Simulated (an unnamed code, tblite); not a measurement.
Isomers of Te$_{2}$Se$_{3}$ (singlet), found by a short tight-binding search and relaxed with PBE-D4/def2-SVP in the unnamed code.

In the def2 sets Te takes a core potential; there is no spin–orbit coupling. The xTB rows come from tblite. LC-ωPBE has ω = 0.4 bohr⁻¹.

Run but left out: HF/def2-SVP, MP2/def2-SVP, CCSD/def2-SVP, CCSD(T)/def2-SVP (flagged by the program: other roots).

A: The restricted singlet is unstable towards broken spin symmetry in Hartree–Fock (as tested in another run); at PBE-D4/def2-TZVP, r2SCAN-D4/def2-TZVP, PBE0-D4/def2-TZVP, LC-ωPBE/def2-TZVP and others this wasn't settled. C: The restricted singlet is unstable towards broken spin symmetry in Hartree–Fock (as tested in another run); at PBE-D4/def2-TZVP, r2SCAN-D4/def2-TZVP, PBE0-D4/def2-TZVP, LC-ωPBE/def2-TZVP and others this wasn't settled.

Other spin states were run for one of them alone.

A:

Cartesian coordinates in Å:
```
Se -0.1736 -3.0032 -1.7844
Se 0.1658 1.9280 1.6590
Se -0.0476 2.4454 -0.5303
Te -0.1087 -0.6857 -1.0686
Te 0.1641 -0.6845 1.7243
```

B:

Cartesian coordinates in Å:
```
Se -1.9702 0.4558 0.4713
Se 0.1198 1.6865 1.2051
Se 0.9583 -0.5760 -1.7625
Te -1.0314 -1.6531 -0.4760
Te 1.9235 0.0868 0.5622
```

C:

```
atom   x (Å)   y (Å)   z (Å)
 Se1   1.394   1.789   2.099
 Se2   0.903  -1.672  -0.784
 Se3  -1.387  -1.833  -0.329
 Te4   0.968   1.063  -0.156
 Te5  -1.878   0.653  -0.830
```

Question: Estimate their order by electronic energy at PBE0-D4/def2-TZVP, counted from the lowest.

Answer: B (0.00) < C (1.05) < A (1.27), in eV.

Question: Do the other levels pick the same lowest one?

Answer: All that were run do. Energies above each level's lowest (eV):

```csv
level,A,B,C
GFN1-xTB,1.49,0.00,0.99
GFN2-xTB,0.36,0.00,0.10
PBE-D4/def2-TZVP,0.82,0.00,0.86
r2SCAN-D4/def2-TZVP,0.88,0.00,0.89
PBE0-D4/def2-TZVP,1.27,0.00,1.05
LC-ωPBE/def2-TZVP,2.19,0.00,1.33
ωB97M-V/def2-TZVP,1.94,0.00,1.29
```
Point groups (tolerance 0.1 Å): A Cs, B Cs, C not assigned. Lower isomers may exist.

Time and hardware: runs behind this (inputs of 5 atoms), wall time on Intel Xeon at 2.5 GHz. For example: LC-wPBE/def2-TZVP single point in the unnamed code (3 runs), 13 to 17 s each on 4 threads; r2SCAN-D4/def2-TZVP single point in the unnamed code (3 runs), 14 to 16 s each on 4 threads; wB97M-V/def2-TZVP single point in the unnamed code (3 runs), 44 to 56 s each on 4 threads. The hosts were shared with other jobs. The unnamed code was a development build.
